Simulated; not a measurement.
`B[SiH2]C(F)Cl` + `[BH2][Ga]([OH])[F]` → `O[SiH2]C(F)Cl` + `[BH2][Ga]([BH2])[F]`  (redistribution)

Computed with an electronic-structure code on PBE0-D4/def2-TZVP structures; ΔE is electronic, products minus reactants. CCSD(T)/CBS adds triple-zeta CCSD(T) − MP2 to the extrapolated MP2 energy (def2 sets, frozen cores). DFT in def2-TZVPP. B3LYP here is the variant with VWN-RPA as its local correlation; programs differ in this. For Ga outer-core shells are correlated without core-valence functions, which leaves a few kJ/mol of doubt a bond. Scalar relativity is left out up to krypton. One conformer a species, not always the lowest.

```tsv
level	ΔE (kJ/mol)	difference from CCSD(T)/CBS
PBE-D4	-20.6	6.8
r2SCAN-D4	-25.4	2.0
PBE0-D4	-24.3	3.1
B3LYP-D4	-27.8	-0.4
ωB97X-V	-24.4	3.0
ωB97M-V	-30.2	-2.8
B2PLYP	-25.2	2.2
PBE	-20.4	7.0
r2SCAN	-25.4	2.0
PBE0	-24.2	3.2
B3LYP	-27.4	0.0
HF/def2-TZVPP	-32.1	-4.7
MP2/def2-TZVPP	-23.3	4.1
SCS-MP2/def2-TZVPP	-23.9	3.5
CCSD/def2-TZVPP	-25.2	2.2
CCSD(T)/def2-TZVPP	-23.3	4.1
HF/def2-QZVPP	-32.4	-5.0
MP2/def2-QZVPP	-25.8	1.6
SCS-MP2/def2-QZVPP	-25.9	1.5
HF/CBS(def2)	-32.5	-5.1
MP2/CBS(def2)	-27.4	0.0
CCSD/CBS(def2)	-29.3	-1.9
CCSD(T)/CBS	-27.4	0
```

Largest T1 diagnostic among the species: 0.014.

In def2-TZVPP, CCSD(T) changes the Hartree–Fock value by +8.8 kJ/mol (the triples alone add +1.9 kJ/mol) and MP2 changes it by +8.8 kJ/mol. From PBE to PBE0 (25 % exact exchange), in def2-TZVPP and without D4, ΔE moves by −3.8 kJ/mol.

CCSD(T)/CBS has its own doubt, a few kJ/mol and more with outer-core shells, so smaller differences from it don't rank the levels.

Wall times of runs on species here (7 to 10 atoms): PBE-D4/def2-TZVPP single point (4 runs), 2.2 to 4.3 s each on 2 to 4 threads; r2SCAN-D4/def2-TZVPP single point (4 runs), 4.5 to 7 s each on 2 to 4 threads; MP2/def2-QZVPP single point (4 runs), 17 to 40 s each on 2 to 4 threads; PBE0-D4/def2-TZVP vibrational analysis (2 runs), 99 s to 2.8 min each on 2 threads. They ran on Arm Neoverse V1 or Intel Xeon at 2.7 GHz. The hosts were shared, and the program was a development build.
